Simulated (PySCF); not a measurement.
Structure with atom numbers: `[CH3:1][c:2]1[cH:3][c:4]([CH3:5])[c:6]([C:7](=[O:8])[Br:9])[s:10]1`. Hydrogens are named by the atom that carries them.

Geometry: PBE0-D3(BJ)/def2-SVP; GIAO absolute shieldings from PySCF 2.14.0 with density-fitted response routines, gas phase, non-relativistic, averaged over equivalent atoms.

At PBE/pcSseg-1 (236 basis functions, 71 s wall time on 1 thread of an Arm Neoverse V1, shared host):
```tsv
atoms	σ (ppm)
C7	10.4
C2	21.5
C4	28.5
C6	40.6
C3	43.9
C5	159.2
C1	161.3
O8	-220.7
Br9	1536.3
S10	219.9
H(C3)	24.59
H(C1)	28.72
H(C5)	28.75
```

Problem. Predict the values at PBE0/pcSseg-1 on the same geometry.

Solution. 
```json
{"atoms": "C7", "σ at PBE0/pcSseg-1": "13.6", "change": "+3.2"}
{"atoms": "C2", "σ at PBE0/pcSseg-1": "21.3", "change": "-0.2"}
{"atoms": "C4", "σ at PBE0/pcSseg-1": "28.2", "change": "-0.3"}
{"atoms": "C6", "σ at PBE0/pcSseg-1": "44.7", "change": "+4.1"}
{"atoms": "C3", "σ at PBE0/pcSseg-1": "47.6", "change": "+3.7"}
{"atoms": "C5", "σ at PBE0/pcSseg-1": "164.2", "change": "+5.0"}
{"atoms": "C1", "σ at PBE0/pcSseg-1": "166.2", "change": "+4.9"}
{"atoms": "O8", "σ at PBE0/pcSseg-1": "-235.1", "change": "-14.4"}
{"atoms": "Br9", "σ at PBE0/pcSseg-1": "1629.2", "change": "+92.9"}
{"atoms": "S10", "σ at PBE0/pcSseg-1": "239.1", "change": "+19.2"}
{"atoms": "H(C3)", "σ at PBE0/pcSseg-1": "24.57", "change": "-0.02"}
{"atoms": "H(C1)", "σ at PBE0/pcSseg-1": "28.76", "change": "+0.04"}
{"atoms": "H(C5)", "σ at PBE0/pcSseg-1": "28.77", "change": "+0.02"}
```

The largest change is at Br9 (bromine bonded to C). Cost: 236 basis functions, 69 s wall time on 1 thread of an Arm Neoverse V1, shared host. The order of the carbon signals is the same at both levels.

The calculation has no spin–orbit term, so carbons bonded to Br come out too deshielded (the heavy-atom effect is absent).
